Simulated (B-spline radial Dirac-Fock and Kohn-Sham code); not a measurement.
# Scattering functions of Rf

System: atomic rutherfordium, 1s2 2s2 2p6 3s2 3p6 3d10 4s2 4p6 4d10 4f14 5s2 5p6 5d10 5f14 6s2 6p6 6d2 7s2 (predicted ground configuration).

The run's input, task.json:

```json
{"items": [{
  "Z": 104,
  "q": 0,
  "cfg": [[1, 0, 2], [2, 0, 2], [2, 1, 6], [3, 0, 2], [3, 1, 6], [3, 2, 10], [4, 0, 2], [4, 1, 6], [4, 2, 10], [4, 3, 14], [5, 0, 2], [5, 1, 6], [5, 2, 10], [5, 3, 14], [6, 0, 2], [6, 1, 6], [6, 2, 2], [7, 0, 2]],
  "A": 267,
  "rrms": 5.9532,
  "do": ["scatter"],
  "s": [0.0, 0.05, 0.1, 0.15, 0.2, 0.25, 0.3, 0.35, 0.4, 0.45, 0.5, 0.6, 0.7, 0.8, 0.9, 1.0, 1.1, 1.2, 1.4, 1.6, 1.8, 2.0, 2.5, 3.0, 3.5, 4.0, 5.0, 6.0],
  "pz": [0, 0.1, 0.2, 0.3, 0.4, 0.5, 0.6, 0.8, 1.0, 1.2, 1.4, 1.6, 1.8, 2.0, 2.5, 3.0, 4.0, 5.0, 7.0, 10.0, 15.0, 20.0, 30.0, 40.0, 60.0, 100.0],
  "hv_scatter": [1000, 2000, 5000, 8047.8, 10000, 17479.3, 20000, 30000, 50000, 100000, 200000, 500000, 1000000]
}]}
```

Run with: `python xray_run.py task.json out`

Method: Dirac-Fock densities. Computed with an atomic code on a B-spline grid. f₀ is the Fourier transform of the spherical electron density, S the Waller-Hartree incoherent function, and s = sin θ/λ.

```csv
s (Å⁻¹),f₀,S
0,104.000,0.000
0.05,102.448,2.010
0.1,98.681,5.679
0.15,94.076,9.157
0.2,89.277,12.478
0.25,84.460,15.564
0.3,79.725,18.378
0.35,75.178,21.011
0.4,70.909,23.533
0.45,66.967,25.952
0.5,63.367,28.257
0.6,57.135,32.549
0.7,52.000,36.513
0.8,47.721,40.198
0.9,44.103,43.599
1,40.993,46.744
1.1,38.274,49.678
1.2,35.851,52.428
1.4,31.623,57.335
1.6,27.952,61.373
1.8,24.714,64.652
2,21.907,67.419
2.5,16.858,73.227
3,14.059,78.160
3.5,12.325,82.260
4,10.871,85.486
5,8.223,89.975
6,6.349,93.006
```

f₀ starts at the number of electrons, 104, and has fallen to half at s ≈ 0.70 Å⁻¹. The sum of ⟨r²⟩ over the electrons is 89.63 bohr². It fixes the forward electron scattering factor, f_e(0) = (a₀/3)Σ⟨r²⟩ = 15.810 Å.
